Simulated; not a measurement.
Q: Charge is removed step by step from the 3p level of the zinc ion Zn+, starting from [Ar] 3d10 4s1. Calculated with a radial shooting solver on a logarithmic mesh with Libxc functionals: scalar-relativistic Kohn-Sham, PBE, spin-unpolarised, spherical densities, finite nucleus; Fermi nuclear charge, rms radius 3.9283 fm. At the starting occupation the eigenvalue is -93.085 eV. Estimate the energy to remove one whole electron from this level, the eigenvalue at the end, and how far E(n) bends from a straight line.

A: Delta-SCF 102.82 eV; final eigenvalue -113.15 eV; the deviation from the straight line is -2.512 eV at 0.5 electron removed, the largest on the grid computed. Slater's transition state (half an electron removed) gives 102.72 eV. Integrating minus the eigenvalue over the occupation (Janak's theorem) gives 102.85 eV. In this scalar-relativistic scheme the density is built from large components alone, so the theorem holds only approximately. The mean slope of the eigenvalue, de/dn, is 20.1 eV per electron.

Cost: 9 timed runs behind this took 0.08 s of wall time each, on one thread (processor not recorded).
